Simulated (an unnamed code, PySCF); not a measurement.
Al(F)(Et)(OH) (C₂H₆AlFO), SMILES C[CH2][Al]([OH])[F].

Geometry optimised at B3LYP-D3(BJ)/def2-SVP. Other conformers were not sampled.

Vertical ionisation energy (IE) and electron affinity (EA) in eV. Rows of orbital energies are one-electron estimates. Where ΔSCF, EOM or ADC give a negative EA the extra electron is unbound and the value depends on the basis.

```json
[
 {"level": "−ε(HOMO), −ε(LUMO), ωB97X/def2-TZVP (PySCF)", "IE": "10.60", "EA": "-1.64"},
 {"level": "−ε(HOMO), −ε(LUMO), PBE/def2-TZVP (PySCF)", "IE": "6.88", "EA": "1.12"},
 {"level": "ΔSCF, CAM-B3LYP/def2-SVPD (unnamed code), final states of multiplicity 2 and 2", "IE": "10.68", "EA": "-0.56"},
 {"level": "ΔSCF, PBE/def2-SVPD (unnamed code), final states of multiplicity 2 and 2", "IE": "10.14", "EA": "-0.35"}
]
```

Problem. What vertical singlet–triplet gap does ΔSCF give with CAM-B3LYP/def2-SVPD (unnamed code) and with PBE/def2-SVPD (unnamed code)? (An estimate is asked for; the answer gives what the named calculation found.)

Solution. 6.41 and 5.74 eV (triplet above singlet where positive).
